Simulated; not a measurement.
System: AlPH₆, charge 0, singlet. AlPH6 (SMILES P.[AlH3]).
B3LYP-D3(BJ)/def2-TZVP minimum from the program:
```
P
H 1 1.4081
H 1 1.4081 2 98.55
H 1 1.4081 2 98.55 3 -100.06
Al 1 2.5450 2 118.94 3 129.97
H 5 1.5909 1 96.80 2 60.00
H 5 1.5909 6 118.62 1 -101.58
H 5 1.5909 6 118.62 7 -156.83
```
Charge 0, spin multiplicity 1.

Total energies in cc-pV(D+d)Z, 14 correlated electrons, 10 frozen orbitals. UHF or UKS for unpaired electrons; spin-orbit terms are left out. Cores are frozen in correlated methods. No relativity.

| method | program | energy (Eh) | minus CCSDT(Q) (mEh) |
|---|---|---|---|
| HF | unnamed code | -586.12932 | 276.05 |
| MP2 | unnamed code | -586.34645 | 58.92 |
| CCSD | unnamed code | -586.39825 | 7.12 |
| CCSD(T) | unnamed code | -586.40402 | 1.34 |
| CCSDT(Q) | unnamed code | -586.40537 | 0.00 |

Rough core times of the program's runs on a shared machine: CCSD(T) under 20 s, CCSDT(Q) 90 s.
